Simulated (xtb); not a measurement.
C3H9O4Si, charge -1, singlet, at a GFN2-xTB geometry (a state made from the parent by changing its charge); xtb with GFN2-xTB.

Here is a job for xtb.
```
$ xtb mol.xyz --gfn 2 --chrg -1 --opt --json

# file mol.xyz
17

C     -0.28071699     2.27170060     0.27449872
O     -0.09760462     1.29720754    -0.68989778
Si     0.05791588    -0.33604541    -0.25867133
O      0.25046970    -1.21306027    -1.50309401
O     -1.24524834    -0.63426799     0.75526877
C     -2.44777024    -0.79704826     0.10866932
O      1.23254140    -0.35197576     0.93919993
C      2.52287744    -0.23933130     0.47770883
H     -0.36587870     3.24610308    -0.22545273
H     -1.19256683     2.09516575     0.86064947
H      0.56230897     2.30876910     0.97763746
H     -2.76528905     0.13096642    -0.38754502
H     -2.37671790    -1.56670478    -0.66713248
H     -3.21346606    -1.08705624     0.83898582
H      3.21836406    -0.36828278     1.31641569
H      2.70036910     0.74363719     0.01873827
H      2.73444798    -0.99311638    -0.28797457
```

Task: What does xtb print? Leave out banner, timings and long lists.

Result: 
```
   ID    Z sym.   atoms
    1    6 C      1, 6, 8
    2    8 O      2, 4, 5, 7
    3   14 Si     3
    4    1 H      9-17

           -------------------------------------------------
          |                Calculation Setup                |
           -------------------------------------------------

           -------------------------------------------------
          |                 G F N 2 - x T B                 |
           -------------------------------------------------

          ...................................................
          :                      SETUP                      :
          :.................................................:
          :  # basis functions                  47          :
          :  # atomic orbitals                  46          :
          :  # shells                           26          :
          :  # electrons                        50          :
          :  max. iterations                   250          :
          :  Hamiltonian                  GFN2-xTB          :
          :  restarted?                      false          :
          :  GBSA solvation                  false          :
          :  PC potential                    false          :
          :  electronic temp.          300.0000000     K    :
          :  accuracy                    1.0000000          :
          :  -> integral cutoff          0.2500000E+02      :
          :  -> integral neglect         0.1000000E-07      :
          :  -> SCF convergence          0.1000000E-05 Eh   :
          :  -> wf. convergence          0.1000000E-03 e    :
          :  Broyden damping             0.4000000          :
          :  net charge                         -1          :
          :  unpaired electrons                  0          :
          ...................................................

 iter      E             dE          RMSdq      gap      omega  full diag
   1    -29.4665322 -0.294665E+02  0.878E+00   10.35       0.0  T
   2    -29.6082767 -0.141745E+00  0.664E+00    8.80       1.0  T
   3    -29.6102385 -0.196177E-02  0.345E+00    9.29       1.0  T
   4    -29.6016496  0.858889E-02  0.159E+00    8.50       1.0  T
   5    -29.6175573 -0.159077E-01  0.595E-01    9.10       1.0  T
   6    -29.6175372  0.201484E-04  0.199E-01    9.17       1.0  T
   7    -29.6177206 -0.183457E-03  0.542E-02    9.10       1.0  T
   8    -29.6177329 -0.122053E-04  0.228E-02    9.10       1.1  T
   9    -29.6177326  0.206781E-06  0.806E-03    9.10       3.0  T
  10    -29.6177330 -0.371837E-06  0.163E-03    9.10      14.9  T
  11    -29.6177330  0.743860E-09  0.577E-04    9.10      42.0  T
  12    -29.6177330 -0.149627E-08  0.172E-04    9.10     141.3  T

   *** convergence criteria satisfied after 12 iterations ***

         :::::::::::::::::::::::::::::::::::::::::::::::::::::
         ::                     SUMMARY                     ::
         :::::::::::::::::::::::::::::::::::::::::::::::::::::
         :: total energy             -29.392208671952 Eh    ::
         :: gradient norm              0.000078863738 Eh/a0 ::
         :: HOMO-LUMO gap              9.104770183202 eV    ::
         ::.................................................::
         :: SCC energy               -29.617687561710 Eh    ::
         :: -> isotropic ES            0.240929607374 Eh    ::
         :: -> anisotropic ES          0.000763952886 Eh    ::
         :: -> anisotropic XC         -0.014959673509 Eh    ::
         :: -> dispersion             -0.012777246873 Eh    ::
         :: repulsion energy           0.225478889757 Eh    ::
         :: add. restraining           0.000000000000 Eh    ::
         :: total charge              -1.000000000000 e     ::
         :::::::::::::::::::::::::::::::::::::::::::::::::::::

      -----------------------------------------------------------
     |                   =====================                   |
     |                        A N C O P T                        |
     |                   =====================                   |
     |               Approximate Normal Coordinate               |
     |                Rational Function Optimizer                |
      -----------------------------------------------------------
      -----------------------------------------------------------
     |                   =====================                   |
     |                        A N C O P T                        |
     |                   =====================                   |
     |               Approximate Normal Coordinate               |
     |                Rational Function Optimizer                |
      -----------------------------------------------------------

          ...................................................
          :                      SETUP                      :
          :.................................................:
          :   optimization level            normal          :
          :   max. optcycles                   200          :
          :   ANC micro-cycles                  20          :
          :   degrees of freedom                45          :
          :.................................................:
          :   RF solver                   davidson          :
          :   write xtbopt.log                true          :
          :   linear?                        false          :
          :   energy convergence         0.5000000E-05 Eh   :
          :   grad. convergence          0.1000000E-02 Eh/α :
          :   maxmium RF displ.          1.0000000          :
          :   Hlow (freq-cutoff)         0.1000000E-01      :
          :   Hmax (freq-cutoff)         5.0000000          :
          :   S6 in model hess.         20.0000000          :
          ...................................................

generating ANC from exact Hessian ...
Using Lindh-Hessian (1995)
 Shifting diagonal of input Hessian by    6.7195188759133842E-003
[...]
 * total energy  :   -29.3922087 Eh     change       -0.4915890E-10 Eh
   *** GEOMETRY OPTIMIZATION CONVERGED AFTER 1 ITERATIONS ***
         :: total energy             -29.392208672005 Eh    ::
[...]
          |                Property Printout                |
           -------------------------------------------------

    * Orbital Energies and Occupations

         #    Occupation            Energy/Eh            Energy/eV
      -------------------------------------------------------------
         1        2.0000           -0.6011089             -16.3570
       ...           ...                  ...                  ...
        13        2.0000           -0.3621970              -9.8559
        14        2.0000           -0.3595236              -9.7831
        15        2.0000           -0.3585955              -9.7579
        16        2.0000           -0.3447051              -9.3799
        17        2.0000           -0.3058288              -8.3220
        18        2.0000           -0.2736574              -7.4466
        19        2.0000           -0.2717251              -7.3940
        20        2.0000           -0.2475311              -6.7357
        21        2.0000           -0.2428764              -6.6090
        22        2.0000           -0.2376518              -6.4668
        23        2.0000           -0.2347122              -6.3868
        24        2.0000           -0.2149664              -5.8495
        25        2.0000           -0.2140568              -5.8248 (HOMO)
        26                          0.1205363               3.2800 (LUMO)
        27                          0.1532204               4.1693
        28                          0.1768702               4.8129
        29                          0.2221928               6.0462
        30                          0.2593245               7.0566
        31                          0.2644055               7.1948
        32                          0.2903451               7.9007
        33                          0.2967217               8.0742
        34                          0.3287843               8.9467
        35                          0.3289526               8.9513
        36                          0.3380410               9.1986
       ...                                ...                  ...
        46                          1.1668480              31.7516
      -------------------------------------------------------------
                  HL-Gap            0.3345930 Eh            9.1047 eV
             Fermi-level           -0.0467603 Eh           -1.2724 eV

     #   Z          covCN         q      C6AA      α(0)
     1   6 C        3.706     0.080    19.379     6.293
     2   8 O        1.619    -0.435    21.554     6.266
     3  14 Si       3.516     0.681    95.563    18.884
     4   8 O        0.771    -0.573    25.507     6.769
     5   8 O        1.620    -0.436    21.570     6.269
     6   6 C        3.803     0.081    19.240     6.245
     7   8 O        1.620    -0.435    21.566     6.268
     8   6 C        3.803     0.080    19.242     6.245
     9   1 H        0.923    -0.006     3.161     2.780
    10   1 H        0.923     0.003     3.011     2.714
    11   1 H        0.923     0.002     3.019     2.717
    12   1 H        0.923    -0.016     3.348     2.862
    13   1 H        0.924     0.001     3.037     2.725
    14   1 H        0.924    -0.007     3.189     2.793
    15   1 H        0.924    -0.007     3.188     2.792
    16   1 H        0.923    -0.016     3.350     2.862
    17   1 H        0.924     0.001     3.034     2.724

 Mol. C6AA /au·bohr⁶  :       3292.050076
 Mol. C8AA /au·bohr⁸  :      84618.836937
 Mol. α(0) /au        :         88.208070

Wiberg/Mayer (AO) data.
largest (>0.10) Wiberg bond orders for each atom

 ---------------------------------------------------------------------------
     #   Z sym  total        # sym  WBO       # sym  WBO       # sym  WBO
 ---------------------------------------------------------------------------
     1   6 C    3.976 --     2 O    1.038    10 H    0.981    11 H    0.981
                             9 H    0.981
     2   8 O    2.099 --     1 C    1.038     3 Si   0.885
     3  14 Si   4.363 --     4 O    1.851     2 O    0.885     7 O    0.864
                             5 O    0.864
     4   8 O    2.024 --     3 Si   1.851
     5   8 O    2.098 --     6 C    1.056     3 Si   0.864
     6   6 C    3.975 --     5 O    1.056    13 H    0.989    12 H    0.986
                            14 H    0.980
     7   8 O    2.098 --     8 C    1.056     3 Si   0.864
     8   6 C    3.975 --     7 O    1.056    17 H    0.990    16 H    0.986
                            15 H    0.980
     9   1 H    1.000 --     1 C    0.981
    10   1 H    1.000 --     1 C    0.981
    11   1 H    1.000 --     1 C    0.981
    12   1 H    1.000 --     6 C    0.986
    13   1 H    1.000 --     6 C    0.989
    14   1 H    1.000 --     6 C    0.980
    15   1 H    1.000 --     8 C    0.980
    16   1 H    1.000 --     8 C    0.986
    17   1 H    1.000 --     8 C    0.990
 ---------------------------------------------------------------------------

Topologies differ in total number of bonds
Writing topology from bond orders to xtbtopo.mol

molecular dipole:
                 x           y           z       tot (Debye)
 q only:       -0.133       0.787       0.587
   full:       -0.242       1.342       1.195       4.608
molecular quadrupole (traceless):
                xx          xy          yy          xz          yz          zz
 q only:        3.398       0.421       0.367       0.649      -0.978      -3.765
  q+dip:        3.524       0.471       1.134       0.892      -2.417      -4.658
   full:        7.570       1.079       0.057       1.462      -2.785      -7.627

optimized geometry written to: xtbopt.xyz

           -------------------------------------------------
          | TOTAL ENERGY              -29.392208672005 Eh   |
          | GRADIENT NORM               0.000077686236 Eh/α |
          | HOMO-LUMO GAP               9.104739802458 eV   |
           -------------------------------------------------

normal termination of xtb
```
